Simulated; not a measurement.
Ge XI, configuration [Ne] 3s2 3p5 3d5 (not the ground configuration).

Method: scalar-relativistic Kohn-Sham, PBEsol, spin-polarised, spherical densities, finite nucleus; open shells are filled with parallel spins first; Fermi nuclear charge, rms radius 4.0742 fm; computed with a radial shooting solver on a logarithmic mesh with Libxc functionals.

Energy parts (Ry):
part                       energy
total                 -4108.50461
kinetic                4184.93190
electron-nucleus      -9478.31444
Hartree                1324.79077
exchange-correlation   -139.91284

Orbitals (lengths in bohr, moments of r in powers of bohr; <r^-3> diverges for s and p1/2; r(90%) holds 90 % of the orbital's charge):
orbital  occ.  eigenvalue (Ry)  <1/r>  r(90%)  <r^-3>      <r>
1s up       1        -824.8773  32.36  0.0841       -  0.04703
1s down     1        -824.8135  32.36  0.0840       -  0.04703
2s up       1        -120.7762  7.105   0.325       -   0.2100
2s down     1        -120.2774  7.125   0.324       -   0.2095
2p up       3        -108.0971  6.967   0.300   993.9   0.1837
2p down     3        -107.6903  6.983   0.299   999.0   0.1831
3s up       1        -30.29828  2.458   0.858       -   0.5833
3s down     1        -29.40904  2.433   0.866       -   0.5877
3p up       3        -26.31986  2.344   0.881   165.1   0.5866
3p down     2        -25.43188  2.317   0.892   160.6   0.5923
3d up       5        -19.90879  2.148   0.897   20.98   0.5680
3d down     0        -18.98322  2.123   0.917   20.54   0.5774

The highest occupied level is 3d up at -270.87 eV. Summed over all electrons, <r^2> = 5.065 bohr^2, which gives a Langevin (diamagnetic) susceptibility term of -4.01 x 10^-6 cm^3/mol. The spin density at the nucleus is -3.389 e/bohr^3 (1s -1.558, 2s -7.877, 3s 6.046). The density falls to 0.001 e/bohr^3 at r = 1.71 bohr.

The run behind this took 0.16 s on one thread (processor not recorded).
